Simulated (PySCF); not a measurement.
Molfile (atoms numbered from 1):
```
C4H9FGe
     RDKit          3D

 15 15  0  0  0  0  0  0  0  0999 V2000
   -1.1630    1.4153    1.2551 F   0  0  0  0  0  0  0  0  0  0  0  0
   -0.5255    1.2229    0.0353 C   0  0  2  0  0  0  0  0  0  0  0  0
   -0.9374   -0.1235   -0.5358 C   0  0  0  0  0  0  0  0  0  0  0  0
   -0.2309   -1.2418    0.2368 C   0  0  0  0  0  0  0  0  0  0  0  0
    1.2824   -0.9880    0.2394 C   0  0  0  0  0  0  0  0  0  0  0  0
    1.4231    0.9762    0.3725 Ge  0  0  0  0  0  4  0  0  0  0  0  0
   -0.7977    2.0603   -0.6264 H   0  0  0  0  0  0  0  0  0  0  0  0
   -0.6379   -0.1542   -1.5991 H   0  0  0  0  0  0  0  0  0  0  0  0
   -2.0348   -0.2282   -0.5046 H   0  0  0  0  0  0  0  0  0  0  0  0
   -0.6100   -1.2334    1.2724 H   0  0  0  0  0  0  0  0  0  0  0  0
   -0.4807   -2.2307   -0.1805 H   0  0  0  0  0  0  0  0  0  0  0  0
    1.8012   -1.5152    1.0524 H   0  0  0  0  0  0  0  0  0  0  0  0
    1.7405   -1.3114   -0.7092 H   0  0  0  0  0  0  0  0  0  0  0  0
    2.3144    1.5982   -0.7212 H   0  0  0  0  0  0  0  0  0  0  0  0
    1.8335    1.5028    1.7567 H   0  0  0  0  0  0  0  0  0  0  0  0
  1  2  1  0
  2  3  1  0
  3  4  1  0
  4  5  1  0
  5  6  1  0
  6  2  1  0
  2  7  1  6
  3  8  1  0
  3  9  1  0
  4 10  1  0
  4 11  1  0
  5 12  1  0
  5 13  1  0
  6 14  1  0
  6 15  1  0
M  END
```

Geometry: PBE0-D3(BJ)/def2-SVP; GIAO shifts from PySCF 2.14.0 with density-fitted response routines, gas phase, non-relativistic, averaged over equivalent atoms.

At PBE0/pcSseg-1 (171 basis functions, 28 s wall time on 1 thread of an Arm Neoverse V1, shared host):
| atoms | δ (ppm) |
| --- | --- |
| F1 | -229.7 |
| C2 | 90.8 |
| C3 | 40.2 |
| C4 | 26.8 |
| C5 | 9.1 |
| Ge6 | -117.3 |
| H7 | 5.13 |
| H14 | 4.30 |
| H15 | 4.28 |
| H9 | 2.33 |
| H11 | 1.94 |
| H10 | 1.67 |
| H12 | 1.23 |
| H8 | 0.92 |
| H13 | 0.66 |

References, each an isolated molecule treated in the same way: ¹⁹F (σref 177.25) against CFCl3; ¹³C (σref 184.41), ¹H (σref 31.27) vs TMS; GeMe4 for ⁷³Ge (σref 1330.28).

Task: Estimate the result of repeating the calculation with PBE/pcSseg-2.

Result: 
```json
{"atoms": "F1", "δ at PBE/pcSseg-2": "-241.9", "change": "-12.2"}
{"atoms": "C2", "δ at PBE/pcSseg-2": "99.5", "change": "+8.7"}
{"atoms": "C3", "δ at PBE/pcSseg-2": "43.7", "change": "+3.5"}
{"atoms": "C4", "δ at PBE/pcSseg-2": "29.6", "change": "+2.8"}
{"atoms": "C5", "δ at PBE/pcSseg-2": "11.8", "change": "+2.7"}
{"atoms": "Ge6", "δ at PBE/pcSseg-2": "-129.9", "change": "-12.6"}
{"atoms": "H7", "δ at PBE/pcSseg-2": "5.46", "change": "+0.33"}
{"atoms": "H14", "δ at PBE/pcSseg-2": "4.44", "change": "+0.14"}
{"atoms": "H15", "δ at PBE/pcSseg-2": "4.35", "change": "+0.07"}
{"atoms": "H9", "δ at PBE/pcSseg-2": "2.44", "change": "+0.11"}
{"atoms": "H11", "δ at PBE/pcSseg-2": "2.10", "change": "+0.16"}
{"atoms": "H10", "δ at PBE/pcSseg-2": "1.81", "change": "+0.14"}
{"atoms": "H12", "δ at PBE/pcSseg-2": "1.40", "change": "+0.17"}
{"atoms": "H8", "δ at PBE/pcSseg-2": "1.20", "change": "+0.28"}
{"atoms": "H13", "δ at PBE/pcSseg-2": "0.77", "change": "+0.11"}
```

Referencing at the same level of theory: ¹⁹F (σ = 142.93 ppm) vs CFCl3; ¹³C (σ = 179.39 ppm) and ¹H (σ = 31.18 ppm) vs TMS; ⁷³Ge (σ = 1269.89 ppm) vs GeMe4.

The largest change is at Ge6 (germanium bonded to 2 C, 2 H, in a 5-membered ring). Cost: 369 basis functions, 99 s wall time on 1 thread of an Arm Neoverse V1, shared host. The order of the carbon signals is the same at both levels.

Relativistic effects, spin–orbit coupling among them, are left out; they matter for Ge and for the light atoms bonded to it. Unscaled 19F shifts against computed CFCl3 carry errors that often reach 10 to 50 ppm.
